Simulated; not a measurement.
One start relaxed at several levels (unnamed code in def2-TZVP with def2 ECPs; the program runs unrestricted): [WF4(OH)]+, multiplicity 3.

```xyz
7

W     -0.1323    -0.3293    -0.0135
F      1.4094    -1.1938    -0.3281
F     -0.7244    -0.1414     1.7189
F     -1.2278     0.1551    -1.4161
F     -0.9840    -1.9270    -0.0360
O      0.6037     1.2945     0.0243
H      1.0555     2.1419     0.0504
```
Charge +1, spin multiplicity 3.

Bonds are judged by distance (1.2 times the sum of covalent radii, 1.32 for bridging hydrogen, 1.5 where pieces are held stiffly; atoms across a flat four-ring of two O, N, S or halogen bridges, and doubly bridged s-block atoms, are not joined).

The multiplicity alone is fixed; the levels may sit in different spatial states.

| level | first stationary point | lowering from it (kcal/mol) | final structure | point group | F–W bonds (Å) | O–W bonds (Å) | O–H bonds (Å) | lowest mode (cm⁻¹) | rough cost (core-s, shared machine) |
|---|---|---|---|---|---|---|---|---|---|
| PBE | minimum | 0.0 | same bonds, five-coordinate with largest angles of 177° and 137°, trans F/O | C1 | 1.812 to 1.856 | 2.212 | 0.994 | 93 | 500 |
| r2SCAN | minimum | 0.0 | same bonds, five-coordinate with largest angles of 174° and 138°, trans F/O | C1 | 1.800 to 1.833 | 2.231 | 0.986 | 100 | 1000 |
| B3LYP (VWN5) | minimum | 0.0 | same bonds, five-coordinate with largest angles of 176° and 136°, trans F/O | C1 | 1.805 to 1.833 | 2.270 | 0.987 | 89 | 700 |
| PBE0 | minimum | 0.0 | [?] | C1 | [?] | [?] | [?] | 86 | 700 |

Question: Estimate the withheld PBE0 entries.

Answer: 
- PBE0, final structure: same bonds, five-coordinate with largest angles of 176° and 135°, trans F/O
- PBE0, F–W bonds (Å): 1.793 to 1.819
- PBE0, O–W bonds (Å): 2.250
- PBE0, O–H bonds (Å): 0.983

Spin–orbit coupling is left out, which matters for heavy atoms.
PBE: At this level the state lies 84.4 kcal/mol above the end found at multiplicity 1.
PBE, B3LYP (VWN5): At the end point <S²> = 2.00.
r2SCAN: At this level the state lies 78.6 kcal/mol above the end found at multiplicity 1.
r2SCAN, PBE0: At the end point <S²> = 2.01.
B3LYP (VWN5): At this level the state lies 74.6 kcal/mol above the end found at multiplicity 1.
PBE0: At this level the state lies 74.4 kcal/mol above the end found at multiplicity 1.
